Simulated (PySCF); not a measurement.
Compound: C₄H₇FO₃Si.
Numbering: `[OH:1][CH2:2][C:3]1=[C:4]([O:5][SiH2:6][OH:7])[C@H:8]1[F:9]`

NICS = −σ at a ghost point: NICS(0) at the centroid of the ring atoms, NICS(1) 1 Å to either side along the normal of their mean plane, zz for the tensor component along that normal. Level: GIAO PBE0/pcSseg-1 (PySCF, non-relativistic, gas phase) on the GFN2-xTB geometry, one conformer.

Ring bond lengths (Å), with Mayer bond orders in brackets: C3–C4 1.313 (1.58), C4–C8 1.478 (1.03), C8–C3 1.488 (0.88).

Task: What do the NICS probes read (ppm)?

Result: 
```
    ring                                                    type  NICS(0)  NICS(1), two faces  NICS(1)zz, two faces  rms pucker (Å)  centre to ring atoms, mean (Å)
C3–C4–C8  3-membered carbocycle; formal bonds 1 double, 2 single    -31.0        -5.9 / -10.2          -7.9 / -18.0            0.00                            0.82
```

Task: What do they say, and how far can they be read as aromaticity?

Result: 
- C3–C4–C8: mean NICS(1)zz -12.9 ppm, shielded. C8 has four or more neighbours, and the NICS criterion for π rings isn't applied. The two faces differ by 10.1 ppm, so no symmetry operation interchanges them. NICS(0) lies 23 ppm below the mean NICS(1).

Task: What is the mean of the two in-plane components of NICS at the second NICS(1) probe listed for ring C3–C4–C8, 1 Å off the ring?

Result: The isotropic value is a third of the trace: (3 × -10.2 − (-18.0))/2 = -6.3 ppm.

Task: How shielded are the nuclei of the rings and their hydrogens (means over atoms taken as equivalent)?

Result: 
```
  atoms                      environment  σ isotropic (ppm)  principal values of the symmetric part, first atom (ppm)
     C3  fully substituted alkene carbon               92.4                                        11.1, 106.3, 159.7
     C4    vinylic carbon bearing oxygen               41.2                                        -67.5, 69.2, 121.8
     C8                   sp3 C–F carbon              114.1                                         64.8, 76.1, 201.4
H on C8                 methine hydrogen              26.56                                          21.0, 26.8, 31.9
```

The run took 38 s wall on an Arm Neoverse V1 with one thread, no GPU, shared host with 32 logical CPUs at a one-minute load of 21, and the process peaked at 0.91 GiB of memory. This is the whole shielding run at PBE0/pcSseg-1, SCF included.
